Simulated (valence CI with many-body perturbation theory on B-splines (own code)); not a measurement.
Es⁶⁷⁺: what the settings do

Computed by valence CI with perturbative core correlation (CI+MBPT): four valence electrons over a frozen Dirac-Fock core [Ar] 3d10, a basis of 6 s, 6 p, 5 d, 3 f, 1 g functions for each j, with the one-electron correlation potential Σ1, the two-electron term Σ2, the three-electron term Σ3, Breit, model QED; selected CI, second order for the rest, scaled by the run's own slope (own B-spline code, finite nucleus).

The last digits are not significant, and no measured levels were compared; by estimate large intervals hold to a few tenths of a per cent, small ones and those within an open d or f shell to about a per cent.

The reference run has the lowest level (4s^2 4p1/2^2) J=0 and an ionisation energy of 5258.63 eV. Its largest variational space holds 9999 state functions.

Levels are named by their leading jj configuration (3d3/2^4 stands for four electrons in 3d with j = 3/2), which in mixed levels can hold well under half, so a name can repeat and another be missing.

Changed runs:
A. size limit of the variational space 10000 → 3000; factor on the speed of light 1 → 100; QED terms on → off; second order for the rest on → off
B. three-electron term on → off; lowest core n in screening and Σ2 1 → 3
C. three-electron term on → off
D. size limit of the variational space 10000 → 300; second order for the rest on → off (bad on purpose)

Excitation energies of the reference run in cm⁻¹, and shifts in cm⁻¹:

```csv
Level,Reference,A,B,C,D
(4s^2 4p1/2 4p3/2) J=1,3717370,-3717233,-219,-196,+1409
(4s^2 4p1/2 4p3/2) J=2,3767710,,-101,-88,+2859
(4s 4p1/2^2 4p3/2) J=2,5082110,,-457,-444,+2549
(4s 4p1/2^2 4p3/2) J=1,5255120,-4222699,-104,-227,+2442
(4s^2 4p1/2 4d3/2) J=2,5686880,,-314,-352,+2354
(4s^2 4p1/2 4d3/2) J=1,5925560,,+360,+88,+2657
(4s^2 4p1/2 4d5/2) J=2,6553300,,-14,-185,+3221
(4s^2 4p1/2 4d5/2) J=3,6567880,,+16,-120,+2042
(4s 4p1/2^2 4d3/2) J=1,7066970,,-464,-529,+1217
(4s 4p1/2^2 4d3/2) J=2,7117390,,-321,-397,+3205
(4s^2 4p3/2^2) J=2,7525490,,-211,-170,+2610
(4s^2 4p3/2^2) J=0,7637380,-7445336,+13,+35,+136
Ionisation energy (eV),5258.63,-582.07,+0.21,+0.20,-0.042
```

A blank means that the level has no clear partner in that run.

Timing: 5 timed runs behind this took 20 to 27 s of wall time each (median 21 s), on one thread of Arm Neoverse V1. The hosts were shared, so the times are rough.
